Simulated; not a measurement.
Geometry optimisation, RKS PBE/6-31G* in the program.

Input:

```yaml
crystal:
  periodic: [false, false, false]
  atoms:
    - { symbol: B, position_ang: [0.099928, -0.341079, -0.018166] }
    - { symbol: H, position_ang: [0.010622, -0.722543, 1.110967] }
    - { symbol: Cl, position_ang: [1.690683, -0.385306, -0.805495] }
    - { symbol: O, position_ang: [-0.973929, -0.037293, -0.80236] }
    - { symbol: H, position_ang: [-1.8056, -0.148969, -0.300677] }
    - { symbol: P, position_ang: [0.326607, 2.525438, 1.20809] }
    - { symbol: H, position_ang: [1.741577, 2.452455, 1.428854] }
    - { symbol: H, position_ang: [0.46571, 2.423052, -0.211186] }
    - { symbol: H, position_ang: [0.163701, 1.118044, 1.392374] }
basis:
  gaussian: { orbitals: "6-31G*" }
hamiltonian:
  xc: pbe
relax:
  f_tol: 0.03
  max_steps: 50
output:
  orbitals: {}
```

Run as:

```bash
$ dft run input.yaml --threads 2 --pin off --max-ram 3072MiB --backend cpu --events-out ev --progress --plain --runs-dir out
```

**Question.** Where does it end, and by what steps?

**Answer.** It did not converge within its limit. The force dipped under the threshold on the way, but the program's further checks kept it going. After 49 steps the energy has fallen by 0.407 eV; Cl3 moved furthest, 2.78 Å.

```json
{"step": "0", "energy less start (eV)": "0.0000", "largest force component (eV/Å)": "0.626", "accepted": "yes"}
{"step": "2", "energy less start (eV)": "-0.1738", "largest force component (eV/Å)": "0.758", "accepted": "yes"}
{"step": "4", "energy less start (eV)": "-0.1679", "largest force component (eV/Å)": "1.401", "accepted": "no"}
{"step": "6", "energy less start (eV)": "-0.2206", "largest force component (eV/Å)": "0.084", "accepted": "yes"}
{"step": "8", "energy less start (eV)": "-0.2224", "largest force component (eV/Å)": "0.031", "accepted": "yes"}
{"step": "10", "energy less start (eV)": "-0.2228", "largest force component (eV/Å)": "0.020", "accepted": "yes"}
{"step": "12", "energy less start (eV)": "-0.2235", "largest force component (eV/Å)": "0.071", "accepted": "yes"}
{"step": "14", "energy less start (eV)": "-0.2245", "largest force component (eV/Å)": "0.066", "accepted": "yes"}
{"step": "16", "energy less start (eV)": "-0.2250", "largest force component (eV/Å)": "0.012", "accepted": "yes"}
{"step": "18", "energy less start (eV)": "-0.2262", "largest force component (eV/Å)": "0.143", "accepted": "yes"}
{"step": "20", "energy less start (eV)": "-0.2285", "largest force component (eV/Å)": "0.132", "accepted": "yes"}
{"step": "22", "energy less start (eV)": "-0.2319", "largest force component (eV/Å)": "0.251", "accepted": "yes"}
{"step": "24", "energy less start (eV)": "-0.2497", "largest force component (eV/Å)": "0.151", "accepted": "yes"}
{"step": "26", "energy less start (eV)": "-0.2563", "largest force component (eV/Å)": "0.150", "accepted": "yes"}
{"step": "28", "energy less start (eV)": "-0.2581", "largest force component (eV/Å)": "0.465", "accepted": "no"}
{"step": "30", "energy less start (eV)": "-0.2711", "largest force component (eV/Å)": "0.077", "accepted": "yes"}
{"step": "32", "energy less start (eV)": "-0.2786", "largest force component (eV/Å)": "0.292", "accepted": "yes"}
{"step": "34", "energy less start (eV)": "-0.2865", "largest force component (eV/Å)": "0.101", "accepted": "yes"}
{"step": "36", "energy less start (eV)": "-0.2989", "largest force component (eV/Å)": "0.140", "accepted": "yes"}
{"step": "38", "energy less start (eV)": "-0.3106", "largest force component (eV/Å)": "0.236", "accepted": "yes"}
{"step": "40", "energy less start (eV)": "-0.3336", "largest force component (eV/Å)": "0.203", "accepted": "yes"}
{"step": "42", "energy less start (eV)": "-0.3359", "largest force component (eV/Å)": "0.742", "accepted": "no"}
{"step": "44", "energy less start (eV)": "-0.3651", "largest force component (eV/Å)": "0.069", "accepted": "yes"}
{"step": "46", "energy less start (eV)": "-0.3766", "largest force component (eV/Å)": "0.385", "accepted": "yes"}
{"step": "48", "energy less start (eV)": "-0.4070", "largest force component (eV/Å)": "0.194", "accepted": "yes"}
{"step": "49", "energy less start (eV)": "-0.3986", "largest force component (eV/Å)": "0.381", "accepted": "no"}
```

```xyz
9
Properties=species:S:1:pos:R:3
B -0.109 -1.329 -0.368
H -0.352 -1.554 0.792
Cl 0.279 -2.697 -1.443
O -0.134 -0.090 -0.912
H -0.307 0.603 -0.220
P 0.266 2.557 1.083
H -0.267 3.535 1.983
H 0.893 3.522 0.232
H 1.451 2.336 1.856
```

Run time: 62 s on 2 threads of Arm Neoverse V2, on a shared host, peak memory 0.15 GiB.
